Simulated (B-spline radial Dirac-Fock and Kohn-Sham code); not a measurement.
## Dipole and non-dipole photoemission parameters of Pa 6p3/2

System: the Pa atom in the configuration [Rn] 5f2 6d1 7s2; threshold 23.24 eV (orbital energy of the model). Level of theory: Dirac-Hartree-Slater photoionisation with a Latter tail; cross sections with all multipoles, angular parameters from the dipole term and its interference with E2; a radial finite-basis atomic code.

```
hν (eV)  σ (kb)       β       γ       δ
   55.8    1030   1.531   0.237  -0.017
    150     113  -0.276   0.024   0.008
    192    79.8  -0.236  -0.057   0.027
    210    70.8  -0.181  -0.067   0.032
    257    54.7  -0.011  -0.057   0.041
    261    53.6   0.003  -0.054   0.041
    296    45.8   0.127  -0.026   0.043
    330    40.0   0.239   0.007   0.044
    341    38.4   0.273   0.018   0.044
    400    31.5   0.434   0.078   0.042
    417       ?       ?       ?       ?
    600    18.6   0.811   0.233   0.029
    702    15.0   0.937   0.279   0.023
    773    13.1   1.009   0.301   0.019
   1030    8.64   1.199   0.328   0.008
   1310    5.99   1.331   0.306   0.000
   1370    5.58   1.354   0.297  -0.001
   1380    5.52   1.357   0.295  -0.001
   1960    3.12   1.507   0.189  -0.006
   2000    3.02   1.515   0.181  -0.006
   2020    2.97   1.518   0.177  -0.006
   2790    1.71   1.621   0.054  -0.004
   4590   0.680   1.726  -0.052   0.005
 5414.7   0.491   1.748  -0.035   0.009
   6000   0.399   1.759  -0.008   0.012
   6220   0.371   1.762   0.005   0.013
   8550   0.189   1.780   0.202   0.021
   8660   0.184   1.780   0.213   0.021
 9251.7   0.159   1.781   0.275   0.023
  15000  0.0520   1.760   0.919   0.036
```

Q: Give the values at 417 eV.

A: σ = 29.9 kb, β = 0.476, γ = 0.094, δ = 0.041.

Values without a named source are computed, but for edge energies of neutral atoms, which are taken from tables.
